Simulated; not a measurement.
Neutral neptunium, 93 electrons, occupied as [Hg] 5f4 6p5.5 6d1 7s2 7p0.5 (fractional occupations, a model configuration).

Calculated with a radial shooting solver on a logarithmic mesh with Libxc functionals: scalar-relativistic Kohn-Sham, PBEsol, spin-polarised, spherical densities, point nucleus; open shells are filled with parallel spins first (spin-orbit coupling, left out, can overturn this in heavy ions).

Energy parts (hartree):
total: -28760.0388
kinetic: 34028.8892
electron-nucleus: -72989.6378
Hartree: 10674.9697
exchange-correlation: -474.2600

Orbitals (lengths in bohr, moments of r in powers of bohr):
orbital  occ.  eigenvalue (hartree)      <r>       <r^4>
1s up       1             -4380.309  0.01342   1.842e-07
1s down     1             -4380.308  0.01342   1.842e-07
2s up       1             -822.5055  0.05635  0.00002511
2s down     1             -822.5041  0.05635  0.00002511
2p up       3             -680.2787  0.05270  0.00002318
2p down     3             -680.2772  0.05270  0.00002318
3s up       1             -208.5018   0.1454   0.0008859
3s down     1             -208.4873   0.1454   0.0008858
3p up       3             -169.1546   0.1500    0.001067
3p down     3             -169.1393   0.1500    0.001067
3d up       5             -135.7132   0.1365   0.0008252
3d down     5             -135.7009   0.1365   0.0008250
4s up       1             -53.56322   0.3146     0.01782
4s down     1             -53.55237   0.3146     0.01782
4p up       3             -40.72304   0.3395     0.02494
4p down     3             -40.71347   0.3395     0.02493
4d up       5             -28.04195   0.3521     0.03125
4d down     5             -28.03145   0.3521     0.03122
4f up       7             -14.67023   0.3474     0.03544
4f down     7             -14.65489   0.3473     0.03534
5s up       1             -12.08255   0.6529      0.3178
5s down     1             -12.03254   0.6519      0.3156
5p up       3              -8.09538   0.7363      0.5278
5p down     3              -8.03040   0.7346      0.5228
5d up       5              -3.96313   0.8629       1.078
5d down     5              -3.88131   0.8600       1.065
5f up       4              -0.27615    1.370       11.90
5f down     0              -0.18104    1.399       14.71
6s up       1              -1.96065    1.429       7.428
6s down     1              -1.85886    1.434       7.576
6p up       3              -0.99157    1.759       18.02
6p down   2.5              -0.90203    1.778       19.10
6d up       1              -0.14973    2.912       184.6
6d down     0              -0.09748    3.152       277.6
7s up       1              -0.20378    3.772       390.5
7s down     1              -0.16920    3.922       465.2
7p up     0.5              -0.06625    5.456        1900
7p down     0              -0.04539    5.801        2491

The highest occupied level is 7p up at -1.803 eV. The configuration is held as typed, so some empty levels lie below it. Spin moment in Bohr magnetons: 6.

Time and hardware: the run behind this took 0.39 s of wall time on one thread (processor not recorded).
